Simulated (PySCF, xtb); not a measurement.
C₄H₄Cl₂, SMILES C=C(Cl)/C=C\Cl. The values are those of a single conformer.

Harmonic wavenumbers (cm⁻¹) from GFN2-xTB run with xtb at its own minimum, in rising order: 33, 155, 249, 288, 365, 532, 608, 656, 657, 743, 778, 864, 877, 933, 1147, 1248, 1289, 1383, 1619, 1633, 3053, 3068, 3119, 3158.

**Question.** What does ωB97X-D3(BJ)/def2-SVP in PySCF give at its own minimum? (The exact figures need the calculation; the answer reports its results.)

**Answer.** 30, 164, 270, 320, 398, 582, 651, 700, 702, 788, 796, 933, 956, 989, 1212, 1297, 1367, 1418, 1692, 1770, 3190, 3201, 3243, 3301. Paired by order, the mean absolute difference is 64 cm⁻¹ and the zero-point energies are 40.7 and 42.8 kcal/mol.
